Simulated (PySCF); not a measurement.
Compound: Zr(CCH)4, C8H4Zr (singlet state).
Bonds: Zr1–C2, Zr1–C5, Zr1–C8, Zr1–C11, C2–C3, C5–C6, C8–C9, C11–C12. Hydrogens: H4 on C3; H7 on C6; H10 on C9; H13 on C12.

Theory: PBE0-D3(BJ)/def2-SVP geometry optimisation, gas phase, def2 core potentials past Kr in PySCF.

(1) Give the optimised bond lengths and angles.

Results:

(1) 
```csv
bond,length (bohr)
Zr1–C2 and 3 like bonds,4.102
C2–C3 and 3 like bonds,2.321
C3–H4 and 3 like bonds,2.036
```

Bonds in one row agree within 0.02 bohr and their mean is given. A selection of angles:
```csv
angle,degrees
C2–Zr1–C5,108.7
Zr1–C2–C3,179.3
C2–C3–H4,179.8
```

All 4 C–C bonds measure 1.228 Å. All 4 C–Zr bonds measure 2.169 to 2.172 Å. Zr1 (zirconium bonded to 4 C) is tetrahedral (angles from 108.7° to 110.0°).

Not checked by PBE0-D3(BJ)/def2-SVP frequencies.

The PBE0-D3(BJ)/def2-SVP geometry optimisation behind this (13 atoms in its input) needed 5.7 min on one thread of Intel Xeon at 2.5 GHz, with a peak memory of 0.65 GiB. The host was shared, so the time is rough.
